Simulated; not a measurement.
Valence configurations of Cf IV (all share [Rn]). Calculated with a radial shooting solver on a logarithmic mesh with Libxc functionals: Dirac Kohn-Sham, PBEsol, spin-unpolarised, spherical densities, finite nucleus; open shells fill j = l - 1/2 first; Fermi nuclear charge, rms radius 5.84 fm (estimated from 0.836 A^(1/3) + 0.57 fm). Energies are relative to 5f9; eigenvalues in eV.

valence	E (eV)	e(5f5/2)	e(5f7/2)	e(6d3/2)	e(7p1/2)	e(7s1/2)
5f9	0.000	-33.343	-31.611	-	-	-
5f8.5 7p0.5	7.132	-37.023	-35.241	-	-19.732	-
5f8 6d1	9.024	-37.668	-35.847	-25.481	-	-
5f8 7s1	10.027	-39.862	-38.031	-	-	-25.819
5f8 6d0.5 7p0.5	12.191	-39.225	-37.397	-26.596	-20.090	-
5f8 7p1	15.524	-40.789	-38.955	-	-20.871	-
5f7 6d2	20.798	-42.148	-40.235	-27.024	-	-
5f7 6d1 7p1	28.202	-45.331	-43.407	-29.278	-21.506	-
5f6.5 6d2 7s0.5	28.739	-45.584	-43.621	-28.568	-	-26.529
5f6 6d2 7p1	43.835	-49.992	-	-30.813	-22.076	-

NIST lists [Rn] 5f9 as the ground configuration; this level of theory agrees among the configurations tried. The energies are those of spherical spin-averaged densities, not of single terms.

Timing: 10 timed runs behind this took 0.26 to 0.3 s of wall time each (median 0.29 s), on one thread (processor not recorded).
